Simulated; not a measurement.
Fm46+, 54 electrons, occupied as [Kr] 4d10 4f8.

Calculated with a radial shooting solver on a logarithmic mesh with Libxc functionals: scalar-relativistic Kohn-Sham, SCAN, spin-polarised, spherical densities, finite nucleus; open shells are filled with parallel spins first (spin-orbit coupling, left out, can overturn this in heavy ions); meta-GGA in the generalised Kohn-Sham scheme; Fermi nuclear charge, rms radius 5.89 fm (estimated from 0.836 A^(1/3) + 0.57 fm).

Energy parts (Ry):
part                        energy
total                  -66793.8081
kinetic                 82139.2329
electron-nucleus      -164057.6632
Hartree                 16067.4749
exchange-correlation     -942.8526

Orbitals (lengths in bohr, moments of r in powers of bohr; r(90%) holds 90 % of the orbital's charge):
orbital  occ.  eigenvalue (Ry)  r(90%)      <r>
1s up       1        -10633.64  0.0224  0.01200
1s down     1        -10633.64  0.0224  0.01200
2s up       1        -2173.720  0.0789  0.05028
2s down     1        -2173.665  0.0789  0.05028
2p up       3        -1775.205  0.0789  0.04809
2p down     3        -1775.152  0.0789  0.04808
3s up       1        -668.7279   0.191   0.1296
3s down     1        -667.9886   0.190   0.1295
3p up       3        -559.5277   0.203   0.1357
3p down     3        -558.6457   0.203   0.1355
3d up       5        -477.1252   0.191   0.1240
3d down     5        -476.3671   0.191   0.1238
4s up       1        -273.4309   0.385   0.2710
4s down     1        -272.0712   0.386   0.2715
4p up       3        -236.0632   0.417   0.2913
4p down     3        -234.8217   0.418   0.2920
4d up       5        -203.7289   0.431   0.2950
4d down     5        -202.4595   0.432   0.2958
4f up       7        -173.2526   0.413   0.2754
4f down     1        -171.7196   0.414   0.2764

The highest occupied level is 4f down at -2336.4 eV. For comparison, the ionisation energy in NIST's Atomic Spectra Database is 2300 eV (theoretical). In exact Kohn-Sham theory the highest level is minus the ionisation energy, but local and semilocal functionals leave it too shallow, through self-interaction and a potential that decays too fast; potentials with the right tail come closer. Spin moment in Bohr magnetons: 6. The spin density at the nucleus is -246.9 e/bohr^3 (1s -0.2, 2s -75.4, 3s -555.1, 4s 383.8). The density falls to 0.001 e/bohr^3 at r = 0.89 bohr.

Empty levels of this run are not shown, since the potential may be unsettled where no density lies.

The calculation behind this took 0.22 s (wall time) on one thread (processor not recorded).
